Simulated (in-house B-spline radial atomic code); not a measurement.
How numerical settings move a run on Db⁺, [Rn] 5f14 6d2 7s2. Computed with an all-electron radial atomic-structure program (B-spline basis): Dirac-Kohn-Sham PBE0, spherical fractional occupations, Fermi nucleus of rms radius 5.95995 fm.

Command:
```bash
python run_scf.py task.json out
```
Settings of the sound reference run:
```
Z                105
electrons        104
configuration    [Rn] 5f14 6d2 7s2
hamiltonian      dirac
method           pbe0
spin_polarised   False
nucleus          fermi
rms_radius       5.959948
mass_number      268
atomic_mass      268.1257
speed_of_light   137.036
knot_spacing     0.22
spline_order     8
gauss_points     12
box_radius       35.29
max_iterations   70
damping          0.5
damped_steps     3
diis_vectors     10
tolerance        1e-08
start            Thomas-Fermi
```

Run time, properties included: 3.3 s on 1 thread of Arm Neoverse N1, with other jobs on the host.

It converges in 10 iterations to -39715.275666 hartree, with 6d5/2 at -9.5261 eV. The other runs change the listed settings, some to values that make no sense; their results aren't properties of the atom or ion. Radii are in bohr (the nuclear one in fm), a minus after a letter asks for a j subshell, and «unchanged» means within 1e-8 hartree. The run stops when the residual is below 10 × tolerance × max(1, Z/10), or a noise floor if that is larger, and the energy moves by less than 1e-8 × √|E| hartree; so very loose and very tight tolerances often act alike.

| changed settings | outcome |
| --- | --- |
| damped_steps = 1 | converged in 9 iterations, energy unchanged, 6d5/2 level +1.7e-05 eV |
| spline_order = 5, box_radius = 70.58, max_iterations = 8, diis_vectors = 20 | not converged after 8 iterations, last residual 5.2e-05, last energy +1.57e-03 hartree from the reference |
| gauss_points = 6 | converged in 10 iterations, energy +5.63e-07 hartree from the reference |
| spline_order = 4, gauss_points = 5, first_knot = 0.0286, max_iterations = 100 | converged in 10 iterations, energy +4.65e+03 hartree from the reference, 6d5/2 level -2.7e+00 eV |
| electrons = 105, configuration = [Rn] 5f14 6d2 7s2 8p-1, max_iterations = 60 | converged in 11 iterations to -39715.3402 hartree, a different physical problem (warning: 8p1/2 reaches the box edge) |
| damped_steps = 30 | converged in 18 iterations, energy unchanged, 6d5/2 level +2.5e-06 eV |
| knot_spacing = 2, max_iterations = 100, damping = 0.2, tolerance = 0.0001 | converged in 8 iterations, energy +1.14e+04 hartree from the reference, 6d5/2 level -3.6e+01 eV (the program warns: 6d5/2 reaches the box edge; 1s1/2 reaches the box edge) |
| method = hf, speed_of_light = 115.5351 | converged in 11 iterations to -43204.7888 hartree, a different physical problem |
| spline_order = 4, max_iterations = 50, damped_steps = 1, start = bare nucleus | converged in 13 iterations, energy +4.21e-02 hartree from the reference, 6d5/2 level -7.1e-04 eV |
| gauss_points = 5 | converged in 10 iterations, energy -1.21e-05 hartree from the reference |
| start = bare nucleus | converged in 13 iterations, energy unchanged, 6d5/2 level +2.3e-05 eV |
| gauss_points = 16 | converged in 10 iterations, energy unchanged |

(1) What happens with gauss_points = 4?

(2) What happens with damped_steps = 8?

(3) What happens with damped_steps = 0?

(4) What happens with gauss_points = 3?

Answers

(1) Converged in 10 iterations, energy +2.31e-04 hartree from the reference.

(2) Converged in 13 iterations, energy unchanged, 6d5/2 level -9.8e-06 eV.

(3) Converged in 9 iterations, energy unchanged, 6d5/2 level +4.7e-06 eV.

(4) Converged in 10 iterations, energy +9.70e-02 hartree from the reference, 6d5/2 level +2.0e-05 eV.
